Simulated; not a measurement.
Results of a calculation; reference values are marked as such.
Ionisation ladder of bismuth, from Bi22+ to Bi43+. Each ion is in the ground configuration listed by NIST, and IE = E(next ion) - E(this ion). Level of theory: scalar-relativistic Kohn-Sham, PBEsol, spin-polarised, spherical densities, finite nucleus; open shells are filled with parallel spins first (spin-orbit coupling, left out, can overturn this in heavy ions); Fermi nuclear charge, rms radius 5.5211 fm (a radial shooting solver on a logarithmic mesh with Libxc functionals).

species       configuration  E (hartree)  IE, Delta-SCF (eV)  -e(HOMO) (eV)     HOMO  <r> HOMO (bohr)  IE, NIST (eV)    kind  error (eV)
Bi22+    [Kr] 4d10 4f13 5s2  -21325.4997              650.17         636.21  5s down            0.746            660  theory        -9.8
Bi23+    [Kr] 4d10 4f13 5s1  -21301.6064              682.57         668.41    5s up            0.740            690  theory        -7.4
Bi24+        [Kr] 4d10 4f13  -21276.5225              779.89         755.03  4f down            0.412            750  theory       +29.9
Bi25+        [Kr] 4d10 4f12  -21247.8622              830.63         805.24  4f down            0.406            810  theory       +20.6
Bi26+        [Kr] 4d10 4f11  -21217.3371              882.45         856.54  4f down            0.400            870  theory       +12.5
Bi27+        [Kr] 4d10 4f10  -21184.9075              935.33         908.92  4f down            0.395            930  theory        +5.3
Bi28+         [Kr] 4d10 4f9  -21150.5346              989.24         962.33  4f down            0.390            990  theory        -0.8
Bi29+         [Kr] 4d10 4f8  -21114.1809              1044.1         1016.8  4f down            0.385           1060  theory       -15.9
Bi30+         [Kr] 4d10 4f7  -21075.8099              1113.8         1085.5    4f up            0.378           1120  theory        -6.2
Bi31+         [Kr] 4d10 4f6  -21034.8771              1171.7         1142.9    4f up            0.374           1180  theory        -8.3
Bi32+         [Kr] 4d10 4f5  -20991.8182              1230.5         1201.2    4f up            0.369           1250  theory       -19.5
Bi33+         [Kr] 4d10 4f4  -20946.5964              1290.4         1260.6    4f up            0.365           1310  theory       -19.6
Bi34+         [Kr] 4d10 4f3  -20899.1754              1351.2         1321.0    4f up            0.361           1380  theory       -28.8
Bi35+         [Kr] 4d10 4f2  -20849.5198              1412.9         1382.3    4f up            0.357           1440  theory       -27.1
Bi36+         [Kr] 4d10 4f1  -20797.5954              1475.6         1444.5    4f up            0.353           1500  theory       -24.4
Bi37+             [Kr] 4d10  -20743.3687              1797.0         1768.4       4d            0.373           1784  theory       +13.0
Bi38+              [Kr] 4d9  -20677.3311              1856.8         1828.0  4d down            0.370           1840  theory       +16.8
Bi39+              [Kr] 4d8  -20609.0967              1916.9         1888.0  4d down            0.368           1902  theory       +14.9
Bi40+              [Kr] 4d7  -20538.6506              1977.5         1948.4  4d down            0.365           1967  theory       +10.5
Bi41+              [Kr] 4d6  -20465.9800              2038.3         2009.1  4d down            0.363           2029  theory        +9.3
Bi42+              [Kr] 4d5  -20391.0752              2115.3         2085.2    4d up            0.360           2090  theory       +25.3
Bi43+              [Kr] 4d4  -20313.3409              2178.3         2147.9    4d up            0.358           2190  theory       -11.7

Reference values: NIST Atomic Spectra Database (exp. = measured, semi-emp. = semi-empirical, theory = theoretical value adopted there). The ionisation energy per charge of the ion left behind rises most, in proportion, at Bi37+ ([Kr] 4d10), from 39.881 to 47.289 eV. Open shells are spherical and high-spin; term and fine-structure splittings are not resolved. Spin-orbit splitting is averaged out at the scalar-relativistic level.

Timing: 23 timed runs behind this took 0.16 to 0.22 s of wall time each (median 0.19 s), on one thread (processor not recorded).
